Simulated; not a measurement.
Reaction (formal exchange of groups at a Ge–Ge bond): `[OH][GeH]([OH])[GeH3]` + `FCC(F)Cl` → `FC[CH](Cl)[GeH3]` + `[OH][GeH]([OH])[F]`

Gas-phase electronic energies from the program, PBE0-D4/def2-TZVP geometries. CCSD(T)/CBS is the MP2 limit (def2-TZVPP, def2-QZVPP) plus CCSD(T) − MP2 in def2-TZVPP, frozen cores. DFT in def2-TZVPP. B3LYP here is the variant with VWN-RPA as its local correlation; programs differ in this. For Ge outer-core shells are correlated without core-valence functions, which leaves a few kJ/mol of doubt a bond. Scalar relativity is left out up to krypton. One conformer a species, not always the lowest.

`[OH][GeH]([OH])[GeH3]`:

```xyz
10

O     1.083   -1.025   -1.339
Ge    0.161    0.321   -0.613
O     1.344    1.503   -0.007
Ge   -1.025   -0.450    1.348
H     0.912   -1.122   -2.278
H    -0.684    0.949   -1.751
H     2.048    1.673   -0.638
H    -1.680    0.740    2.063
H    -2.118   -1.441    0.921
H    -0.041   -1.148    2.294
```

`FCC(F)Cl`:

Cartesian coordinates in Å:
```
F -0.872 1.474 0.611
C -0.366 0.198 0.669
C 0.352 -0.104 -0.621
F -0.525 -0.131 -1.653
Cl 1.139 -1.687 -0.470
H 0.332 0.129 1.506
H -1.189 -0.508 0.805
H 1.128 0.630 -0.846
```

`FC[CH](Cl)[GeH3]`:

```xyz
11

F    -0.393    2.441    0.819
C    -0.044    1.108    0.869
C    -0.279    0.433   -0.450
Cl   -2.022    0.389   -0.846
Ge    0.408   -1.424   -0.478
H    -0.628    0.636    1.665
H     1.022    1.054    1.120
H     0.202    1.005   -1.245
H     1.922   -1.405   -0.203
H    -0.314   -2.225    0.613
H     0.125   -2.011   -1.863
```

`[OH][GeH]([OH])[F]`:

Cartesian coordinates in Å:
```
O 0.338 1.316 -0.578
Ge -0.130 -0.044 0.433
O 0.929 -1.388 0.078
F -1.753 -0.417 -0.057
H -0.420 1.769 -0.956
H -0.124 0.206 1.934
H 1.160 -1.443 -0.854
```

```tsv
level	ΔE (kJ/mol)	difference from CCSD(T)/CBS
PBE-D4	-93.1	25.1
r2SCAN-D4	-104.8	13.4
PBE0-D4	-99.4	18.8
B3LYP-D4	-102.4	15.8
ωB97M-V	-109.1	9.1
B2PLYP	-111.2	7.0
PBE	-90.6	27.6
r2SCAN	-104.3	13.9
B3LYP	-98.4	19.8
HF/def2-TZVPP	-114.7	3.5
MP2/def2-TZVPP	-129.9	-11.7
CCSD/def2-TZVPP	-117.1	1.1
CCSD(T)/def2-TZVPP	-117.5	0.7
HF/def2-QZVPP	-116.5	1.7
MP2/def2-QZVPP	-130.9	-12.7
MP2/CBS(def2)	-130.6	-12.4
CCSD(T)/CBS	-118.2	0
```

Largest T1 diagnostic among the species: 0.012.

The D4 term adds −4.0 kJ/mol with B3LYP and −2.0 kJ/mol with PBE0; it sums over pairs of atoms, weighted by their polarisabilities, and B3LYP, whose exchange is more repulsive, gets the larger term. From PBE to PBE0 (25 % exact exchange), in def2-TZVPP and without D4, ΔE moves by −6.7 kJ/mol.

CCSD(T)/CBS has its own doubt, a few kJ/mol and more with outer-core shells, so smaller differences from it don't rank the levels.

Wall-clock times of runs on species here (7 to 11 atoms): PBE-D4/def2-TZVPP single point (4 runs), 1.8 to 4.8 s each on 2 threads; r2SCAN-D4/def2-TZVPP single point (4 runs), 2.9 to 9 s each on 2 threads; B97M-V/def2-TZVPP single point (2 runs), 4.9 to 13 s each on 2 threads; MP2/def2-QZVPP single point (4 runs), 6 to 25 s each on 2 threads, plus one NVIDIA H100 GPU for 2 of the runs; PBE0-D4/def2-TZVP relaxation (4 runs), 22 to 32 s each on 2 threads, plus one NVIDIA H100 GPU for 2 of the runs; PBE0-D4/def2-TZVP vibrational analysis (2 runs), 80 s to 2.2 min each on 2 threads. The processor was AMD EPYC 7R13 (where recorded). Some hosts and some GPUs were shared, so the times are rough. The program was a development build.
